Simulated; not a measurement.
Isolated molecules relaxed with PBE0-D4/def2-TZVP; ΔE leaves out vibrations. CCSD(T)/CBS is the MP2 limit (def2-TZVPP, def2-QZVPP) plus CCSD(T) − MP2 in def2-TZVPP, frozen cores. This one scheme is used for every species. DFT in def2-TZVPP. B3LYP here is the variant with VWN-RPA as its local correlation; programs differ in this. For Br outer-core shells are correlated without core-valence functions, which leaves a few kJ/mol of doubt a bond. Scalar relativity is left out up to krypton.

`C[Si]1(Cl)CC1` + HBr → `Cl[Si]1(Br)CC1` + CH₄  (ligand exchange at the Si–C bond)

| level | ΔE (kJ/mol) | difference from CCSD(T)/CBS |
| --- | --- | --- |
| PBE-D4 | -86.5 | 2.0 |
| r2SCAN-D4 | -89.3 | -0.8 |
| PBE0-D4 | -86.8 | 1.7 |
| B3LYP-D4 | -87.9 | 0.6 |
| ωB97X-V | -84.8 | 3.7 |
| ωB97M-V | -85.1 | 3.4 |
| PBE | -86.0 | 2.5 |
| r2SCAN | -89.6 | -1.1 |
| PBE0 | -86.3 | 2.2 |
| B3LYP | -86.6 | 1.9 |
| HF/def2-TZVPP | -90.1 | -1.6 |
| MP2/def2-TZVPP | -90.3 | -1.8 |
| SCS-MP2/def2-TZVPP | -88.9 | -0.4 |
| HF/def2-QZVPP | -89.6 | -1.1 |
| MP2/def2-QZVPP | -92.7 | -4.2 |
| HF/CBS(def2) | -89.5 | -1.0 |
| CCSD(T)/CBS | -88.5 | 0 |

Largest T1 diagnostic among the species: 0.009.

CCSD(T)/CBS has its own doubt, a few kJ/mol and more with outer-core shells, so smaller differences from it don't rank the levels.

Wall-clock times of runs on species here (2 to 12 atoms): B97M-V/def2-TZVPP single point (2 runs), 1 to 1.4 s each on 2 threads; CCSD(T)/def2-TZVPP single point (4 runs), 0.55 s to 3.3 min each on 2 to 4 threads. They ran on various AMD EPYC and Arm Neoverse processors (where recorded). Some hosts were shared, so the times are rough. The program was a development build.
